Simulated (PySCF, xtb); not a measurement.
B(H)(OMe)(OiPr) (C₄H₁₁BO₂), SMILES COBOC(C)C.

Geometry optimised at B3LYP-D3(BJ)/def2-SVP. Other conformers were not sampled.

Method: PySCF with IEF-PCM-ωB97X/def2-SVP.

The values are the electrostatic part of the solvation free energy, E(continuum) − E(gas) at the gas-phase geometry, in a cavity of scaled van der Waals radii (PySCF's table); cavitation and dispersion terms are not included. In vacuum the orbital gap is 14.15 eV. The dipole moment in vacuum is 1.59 D.

Computed values in water (ε = 78.36), benzene (ε = 2.27), dimethylsulfoxide (ε = 46.83):
```
solvent                ε  ΔG(elec) (kcal/mol)  dipole (D)  gap (eV)
-----------------  -----  -------------------  ----------  --------
water              78.36                 -3.0        1.96     14.10
benzene             2.27                 -1.3        1.75     14.12
dimethylsulfoxide  46.83                 -3.0        1.95     14.10
```

For comparison, GFN2-xTB/ALPB(water) (xtb, at the GFN2-xTB geometry, all terms of that model) gives -2.6 kcal/mol.
